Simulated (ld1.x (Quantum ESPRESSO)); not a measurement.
## Ranking RRKJ potentials for astatine (At)

All share these settings but for the change named:

astatine, norm-conserving RRKJ (Kleinman–Bylander form), made with ld1.x (Quantum ESPRESSO) 7.5 (LDA (PZ), fully relativistic). Core [Xe] 4f14, reference 5d10 6s1.5 6p5.5. Waves: 6p (bound): rc 1.75 bohr; 5d (bound): rc 1.85 bohr; 6s (bound): rc 1.65 bohr. Local part: the s channel. Core correction: none.

Open shells are filled in proportion to 2j + 1 (rel_dist='average').

Cutoff: the first of the cutoffs (Ry, on a coarse ladder) from which the occupation-weighted sum of valence levels, in a spherical-Bessel basis at the reference potential, stays within 10 and 1 mRy of its value at 400 Ry; the density cutoff is not measured.

The base gives 50 Ry.

Of 7 variants that were run, those that failed, showed a ghost or another fault, or gave nearly equal values are left out.

A variant can come out equal or close to the base.

Rank these variants from softest to hardest (loose cutoff).
A. wave 5d (bound): rc 1.85 bohr becomes 5d (bound): rc 1.78 bohr
B. wave 5d (bound): rc 1.85 bohr becomes 5d (bound): rc 1.26 bohr
C. wave 5d (bound): rc 1.85 bohr becomes 5d (bound): rc 2.04 bohr

C (45 Ry), A (55 Ry), B (110 Ry).

Cost: 4 timed runs behind this took 1.8 to 1.9 s of wall time each, on one thread (processor not recorded).
